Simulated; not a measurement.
Results of a calculation; reference values are marked as such.
Species: Pa+. Configuration: [Rn] 5f1 6d1 7s2 (not the ground configuration).

Level of theory: scalar-relativistic Kohn-Sham, LDA (Slater exchange, Perdew-Wang correlation), spin-polarised, spherical densities, finite nucleus; open shells are filled with parallel spins first (spin-orbit coupling, left out, can overturn this in heavy ions); Fermi nuclear charge, rms radius 5.6995 fm (a radial shooting solver on a logarithmic mesh with Libxc functionals).

Energy parts (eV):
part                       energy
total                  -739516.62
kinetic                 864489.87
electron-nucleus      -1866790.06
Hartree                 274988.80
exchange-correlation    -12205.23

Orbitals (lengths in bohr, moments of r in powers of bohr; r(90%) holds 90 % of the orbital's charge):
orbital  occ.  eigenvalue (eV)       <r^4>      <r>  r(90%)      <r^2>
1s up       1        -112816.5   2.082e-07  0.01389  0.0257  0.0002705
1s down     1        -112816.5   2.082e-07  0.01389  0.0257  0.0002705
2s up       1        -21019.47  0.00002866  0.05831  0.0910   0.004046
2s down     1        -21019.45  0.00002866  0.05831  0.0910   0.004046
2p up       3        -17549.54  0.00002575  0.05414  0.0885   0.003593
2p down     3        -17549.52  0.00002575  0.05414  0.0885   0.003593
3s up       1        -5295.769    0.001012   0.1504   0.221    0.02591
3s down     1        -5295.678    0.001012   0.1504   0.221    0.02591
3p up       3        -4329.262    0.001196   0.1543   0.231    0.02765
3p down     3        -4329.168    0.001196   0.1543   0.231    0.02765
3d up       5        -3471.987   0.0009215   0.1403   0.217    0.02300
3d down     5        -3471.906   0.0009215   0.1403   0.217    0.02300
4s up       1        -1347.372     0.02063   0.3262   0.467     0.1200
4s down     1        -1347.293     0.02063   0.3262   0.467     0.1200
4p up       3        -1031.232     0.02850   0.3509   0.507     0.1398
4p down     3        -1031.159     0.02849   0.3509   0.507     0.1397
4d up       5        -707.0901     0.03600   0.3644   0.539     0.1528
4d down     5        -707.0094     0.03599   0.3644   0.539     0.1528
4f up       7        -361.5269     0.04254   0.3622   0.562     0.1539
4f down     7        -361.4192     0.04251   0.3622   0.562     0.1539
5s up       1        -306.5869      0.3784   0.6817   0.962     0.5193
5s down     1        -306.2406      0.3778   0.6814   0.962     0.5189
5p up       3        -209.1274      0.6236   0.7672    1.09     0.6605
5p down     3        -208.6911      0.6221   0.7668    1.09     0.6597
5d up       5        -105.1853       1.301   0.9040    1.32     0.9278
5d down     5        -104.6418       1.296   0.9032    1.31     0.9260
5f up       1         -13.1620       13.99    1.455    2.33      2.582
5f down     0         -12.4486       14.23    1.455    2.33      2.586
6s up       1         -56.4497       8.715    1.489    2.11      2.473
6s down     1         -55.6959       8.699    1.488    2.11      2.470
6p up       3         -32.3288       20.08    1.814    2.60      3.691
6p down     3         -31.5521       20.18    1.814    2.61      3.695
6d up       1         -10.1604       125.6    2.761    4.14      8.752
6d down     0          -9.5088       137.5    2.807    4.24      9.085
7s up       1         -10.7051       300.0    3.598    5.13      14.43
7s down     1         -10.2559       322.2    3.657    5.23      14.92

The highest occupied level is 6d up at -10.160 eV. The configuration is held as typed, so some empty levels lie below it. Summed over all electrons, <r^2> = 87.29 bohr^2, which gives a Langevin (diamagnetic) susceptibility term of -69.1 x 10^-6 cm^3/mol. Spin moment in Bohr magnetons: 2. The spin density at the nucleus is -0.62 e/bohr^3 (1s -0.02, 2s -0.56, 3s -1.48, 4s 1.28, 5s -7.67, 6s -2.26, 7s 10.10). The electron density at the nucleus is 6.27e+06 e/bohr^3 (large components only).

The calculation behind this took 0.45 s on one thread (processor not recorded).
